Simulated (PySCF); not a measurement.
Electric field gradients of trans-PtCl2(CNMe)2 (SMILES C[N+]#[C-]->[Pt]([Cl])([Cl])<-[C-]#[N+]C)

Geometry:
```json
{"atom": "Pt1", "x (Å)": "0.009", "y (Å)": "-0.005", "z (Å)": "0.004"}
{"atom": "Cl2", "x (Å)": "2.346", "y (Å)": "-0.031", "z (Å)": "-0.012"}
{"atom": "C3", "x (Å)": "0.022", "y (Å)": "1.947", "z (Å)": "-0.002"}
{"atom": "N4", "x (Å)": "0.019", "y (Å)": "3.108", "z (Å)": "-0.008"}
{"atom": "C5", "x (Å)": "0.002", "y (Å)": "4.512", "z (Å)": "-0.018"}
{"atom": "H6", "x (Å)": "0.822", "y (Å)": "4.891", "z (Å)": "-0.643"}
{"atom": "H7", "x (Å)": "0.125", "y (Å)": "4.894", "z (Å)": "1.006"}
{"atom": "H8", "x (Å)": "-0.957", "y (Å)": "4.869", "z (Å)": "-0.421"}
{"atom": "Cl9", "x (Å)": "-2.330", "y (Å)": "0.019", "z (Å)": "0.017"}
{"atom": "C10", "x (Å)": "-0.010", "y (Å)": "-1.957", "z (Å)": "0.010"}
{"atom": "N11", "x (Å)": "-0.014", "y (Å)": "-3.118", "z (Å)": "0.015"}
{"atom": "C12", "x (Å)": "-0.016", "y (Å)": "-4.522", "z (Å)": "0.023"}
{"atom": "H13", "x (Å)": "-0.076", "y (Å)": "-4.900", "z (Å)": "-1.008"}
{"atom": "H14", "x (Å)": "-0.882", "y (Å)": "-4.890", "z (Å)": "0.592"}
{"atom": "H15", "x (Å)": "0.908", "y (Å)": "-4.893", "z (Å)": "0.489"}
```

[PySCF 2.14 with density-fitted X2C routines: field gradients with picture change; PBE0/pcSseg-1 (x2c-TZVPall-2c with s functions decontracted on Pt, pcSseg-1 with s functions decontracted on Cl), two-component X2C with spin–orbit coupling (screened-nuclear two-electron part), isolated molecule, finite nuclei, PBE0-D3(BJ)/def2-SVP geometry]

Quadrupole moments (barn): 35Cl -0.08165, 14N 0.02044.

Problem. Give Vzz, the asymmetry η and eQq/h.

Solution. 
| nucleus | atoms | Vzz (au) | η | eQq/h (MHz) |
| --- | --- | --- | --- | --- |
| 35Cl | Cl2/Cl9 | 2.848 | 0.12 | -54.6 |
| 14N | N4/N11 | 0.211 | 0.14 | 1.01 |

Problem. Where would the pure NQR of 35Cl at Cl2/Cl9 lie?

Solution. I = 3/2: ν = ½|eQq/h|(1 + η²/3)^½ = 27 MHz, an estimate for the free molecule; solids mostly lie some per cent lower.

Problem. What do the heavy atoms' gradients become without picture change?

Solution. 
```tsv
atoms	with picture change	without
Pt1	-3.632	-5.413
```

Vzz in au. Without picture change the untransformed operator acts on decoupled orbitals, whose amplitude near the nucleus is too large.

Cost: the PySCF run behind this (15 atoms in its input) took 15 min (wall time) on one thread of Arm Neoverse V2, with a peak memory of 2.4 GiB. The host was shared with other jobs.
